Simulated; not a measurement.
Ionisation ladder of rhodium, from Rh to Rh21+. Each ion is in the ground configuration listed by NIST, and IE = E(next ion) - E(this ion). Method: scalar-relativistic Kohn-Sham, PBE, spin-polarised, spherical densities, finite nucleus; open shells are filled with parallel spins first (spin-orbit coupling, left out, can overturn this in heavy ions); Fermi nuclear charge, rms radius 4.4945 fm; computed with a radial shooting solver on a logarithmic mesh with Libxc functionals.

species      configuration  E (hartree)  IE, Delta-SCF (eV)  IE, NIST (eV)       kind  error (eV)
Rh            [Kr] 4d8 5s1  -4784.06951               7.852          7.459       exp.      +0.393
Rh+               [Kr] 4d8  -4783.78095              18.521         18.080  semi-emp.      +0.441
Rh2+              [Kr] 4d7  -4783.10031              30.912         31.060  semi-emp.      -0.148
Rh3+              [Kr] 4d6  -4781.96429              44.596             42     theory      +2.596
Rh4+              [Kr] 4d5  -4780.32542              64.286             63     theory      +1.286
Rh5+              [Kr] 4d4  -4777.96295              80.822             80     theory      +0.822
Rh6+              [Kr] 4d3  -4774.99281              98.212             97     theory      +1.212
Rh7+              [Kr] 4d2  -4771.38359              116.36            115     theory        +1.3
Rh8+              [Kr] 4d1  -4767.10731              135.19            135     theory        +0.2
Rh9+                  [Kr]  -4762.13930              208.88         207.51  semi-emp.        +1.4
Rh10+    [Ar] 3d10 4s2 4p5  -4754.46326              230.71            228     theory        +2.7
Rh11+    [Ar] 3d10 4s2 4p4  -4745.98471              252.61            252     theory        +0.5
Rh12+    [Ar] 3d10 4s2 4p3  -4736.70137              281.81            277     theory        +4.8
Rh13+    [Ar] 3d10 4s2 4p2  -4726.34506              305.30            306     theory        -0.7
Rh14+    [Ar] 3d10 4s2 4p1  -4715.12551              328.75          331.6  semi-emp.        -2.8
Rh15+        [Ar] 3d10 4s2  -4703.04416              391.05          389.3     theory        +1.7
Rh16+        [Ar] 3d10 4s1  -4688.67334              418.93          416.0  semi-emp.        +3.0
Rh17+            [Ar] 3d10  -4673.27788              740.63            739     theory        +1.6
Rh18+             [Ar] 3d9  -4646.06007              799.43            794     theory        +5.4
Rh19+             [Ar] 3d8  -4616.68150              859.58            857     theory        +2.6
Rh20+             [Ar] 3d7  -4585.09264              920.97            921     theory        0.0
Rh21+             [Ar] 3d6  -4551.24749              983.50            984     theory        -0.5

Reference values: NIST Atomic Spectra Database (exp. = measured, semi-emp. = semi-empirical, theory = theoretical value adopted there). The ionisation energy per charge of the ion left behind rises most, in proportion, at Rh17+ ([Ar] 3d10), from 24.643 to 41.146 eV. Against the entries that are not theoretical the mean signed error is +1.3 % and the largest +5.3 %. Open shells are spherical and high-spin; term and fine-structure splittings are not resolved.

Run times: 23 timed runs behind this took 0.17 to 5.9 s of wall time each (median 0.23 s), on one thread (processor not recorded).
